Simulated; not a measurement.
Question: Th5+, configuration [Hg] 6p5 (the NIST ground configuration). Method: Dirac Kohn-Sham, PBE, spin-unpolarised, spherical densities, finite nucleus; open shells fill j = l - 1/2 first; Fermi nuclear charge, rms radius 5.7848 fm; computed with a radial shooting solver on a logarithmic mesh with Libxc functionals. Some entries of the table are withheld. Estimate them.

orbital,occ.,eigenvalue (hartree),<r> (bohr),r(max) (bohr)
1s1/2,2,-4031.847,0.01411,0.008453
2s1/2,2,-748.3267,0.05847,0.05021
2p1/2,2,-721.7945,0.04746,0.03602
2p3/2,4,-595.6501,0.05741,0.04469
3s1/2,2,-188.8308,0.1521,0.1416
3p1/2,2,-176.6280,0.1430,0.1312
3p3/2,4,-147.7374,0.1610,0.1484
3d3/2,4,-128.0084,0.1390,0.1144
3d5/2,6,-122.0784,0.1443,0.1190
4s1/2,2,-48.76951,0.3316,0.3156
4p1/2,2,-43.28114,0.3303,0.3116
4p3/2,4,-35.83489,0.3663,0.3454
4d3/2,4,-26.98114,0.3643,0.3337
4d5/2,6,-25.60332,0.3752,0.3435
4f5/2,6,-13.99166,0.3675,0.2942
4f7/2,8,-13.64032,0.3730,0.2985
5s1/2,2,-12.07978,0.6980,0.6610
5p1/2,2,-9.98502,0.7282,(1)
5p3/2,4,-8.27601,0.8067,(2)
5d3/2,4,-5.19417,0.9104,0.8206
5d5/2,6,-4.94124,0.9381,0.8444
6s1/2,2,-3.33196,1.502,1.403
6p1/2,2,(3),1.646,1.521
6p3/2,3,(4),1.818,1.685
5f5/2,0,-1.80205,1.390,1.113
5f7/2,0,-1.77305,1.413,1.132
7s1/2,0,-1.38858,2.985,2.899

Answer: 
(1) 5p1/2 r(max) (bohr): 0.6819
(2) 5p3/2 r(max) (bohr): 0.7534
(3) 6p1/2 eigenvalue (hartree): -2.69870
(4) 6p3/2 eigenvalue (hartree): -2.37084

Cost: the run behind this needed 0.27 s of wall time on one thread (processor not recorded).
